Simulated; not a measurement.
The numbers below are computed, except where a source is named.
Zn I, 30 electrons, occupied as [Ar] 3d9.75 4s2 4p0.25 (fractional occupations, a model configuration). Code: a radial shooting solver on a logarithmic mesh with Libxc functionals. Model: scalar-relativistic Kohn-Sham, Wu-Cohen GGA, spin-unpolarised, spherical densities, finite nucleus; Fermi nuclear charge, rms radius 3.9283 fm.

Normalised radial functions P(r) = r R(r), r in bohr:

r,2s,3d
0.006094,0.5331,0.0001
0.008128,0.6615,0.0002
0.01084,0.8018,0.0004
0.01446,0.9403,0.0008
0.01944,1.0537,0.0019
0.02593,1.0938,0.0043
0.03458,1.0069,0.0093
0.04613,0.7294,0.0196
0.06152,0.2165,0.0404
0.08205,-0.5136,0.0798
0.1094,-1.3317,0.1499
0.146,-1.9897,0.2645
0.1947,-2.2125,0.4319
0.2597,-1.8879,0.6426
0.3463,-1.2057,0.8572
0.4619,-0.5462,1.0102
0.6161,-0.1617,1.0378
0.8217,-0.0281,0.9282
1.096,-0.0025,0.7285
1.462,-0.0001,0.5039
1.965,0.0000,0.3007
2.621,0.0000,0.1555
3.496,0.0000,0.0653
4.663,0.0000,0.0206
6.219,0.0000,0.0046
8.295,0.0000,0.0006
11.06,0.0000,0.0000
14.76,0.0000,0.0000

2s: eigenvalue -1160.3 eV, 1 radial node at r = 0.0675 bohr, <r> = 0.226 bohr, 90 % of the charge inside 0.350 bohr. 3d: eigenvalue -12.152 eV, 0 radial nodes, <r> = 0.894 bohr, 90 % of the charge inside 1.57 bohr.

Run time: the run behind this took 0.15 s on one thread (processor not recorded).
